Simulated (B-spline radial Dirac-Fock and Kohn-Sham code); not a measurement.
# Core and valence levels of Sg⁶⁸⁺

System: the Sg⁶⁸⁺ ion in the configuration 1s2 2s2 2p6 3s2 3p6 3d10 4s2 4p6 4d2 (predicted ground configuration); nuclear rms radius 5.9666 fm (A = 269).

These are calculated numbers from an atomic code on a B-spline grid; the model is ΔSCF Dirac-Fock with Breit, self-energy and vacuum polarisation, finite nucleus, configuration average. Electron correlation is not included. Energies are counted from the vacuum level.

All terms are in eV, carry their sign (relaxation lowers the binding energy) and add up to the binding energy; ⟨r⟩ is the mean radius of the orbital in the initial state.

| subshell | −ε (Koopmans) | relaxation | Gaunt | retardation | QED | binding energy | ⟨r⟩ (bohr) |
| --- | --- | --- | --- | --- | --- | --- | --- |
| K (1s) | 170423.7 | -76.53 | -891.35 | 87.60 | -429.48 | 169113.9 | 0.011 |
| L1 (2s) | 37390.1 | -29.60 | -120.86 | 10.30 | -78.76 | 37171.2 | 0.045 |
| L2 (2p1/2) | 36379.0 | -36.31 | -196.71 | 15.43 | -12.94 | 36148.5 | 0.035 |
| L3 (2p3/2) | 28388.3 | -27.22 | -113.77 | 29.10 | -11.61 | 28264.8 | 0.048 |
| M1 (3s) | 12959.5 | -7.28 | -28.18 | 2.75 | -18.70 | 12908.1 | 0.116 |
| M2 (3p1/2) | 12504.0 | -8.57 | -43.75 | 2.91 | -3.68 | 12450.9 | 0.108 |
| M3 (3p3/2) | 10520.0 | -6.09 | -25.32 | 6.72 | -3.57 | 10491.8 | 0.128 |
| M4 (3d3/2) | 9842.9 | -8.33 | -19.28 | 1.95 | 1.02 | 9818.2 | 0.110 |
| M5 (3d5/2) | 9479.5 | -7.43 | -14.02 | 2.15 | 0.20 | 9460.4 | 0.116 |
| N1 (4s) | 6130.0 | -1.06 | -9.68 | 1.09 | -6.22 | 6114.1 | 0.234 |
| N2 (4p1/2) | 5909.6 | -1.26 | -14.41 | 1.08 | -1.18 | 5893.9 | 0.229 |
| N3 (4p3/2) | 5236.4 | -0.89 | -8.48 | 2.48 | -1.24 | 5228.3 | 0.259 |
| N4,5 (4d) | 4869.8 | -0.98 | -5.15 | 0.93 | 0.13 | 4864.8 | 0.253 |

For the deepest level, K (1s), the Breit terms make up -0.475 % of the binding energy, QED -0.254 % and orbital relaxation -0.045 %.

Going to the tabulated ground configuration of the next ion removes an electron from N4,5 (4d), computed at 4864.8 eV. NIST lists 4940 ± 50 eV as the ionisation energy of this species (theoretical), +75.22 eV from the computed value. Where a p, d or f shell is open in either ion the computed value averages over both j values and all terms, while the table refers to the lowest levels; that difference holds spin-orbit splitting (largest in heavy or highly charged ions), term energies where several electrons share open shells, and correlation, and it can reach 10 % or more.
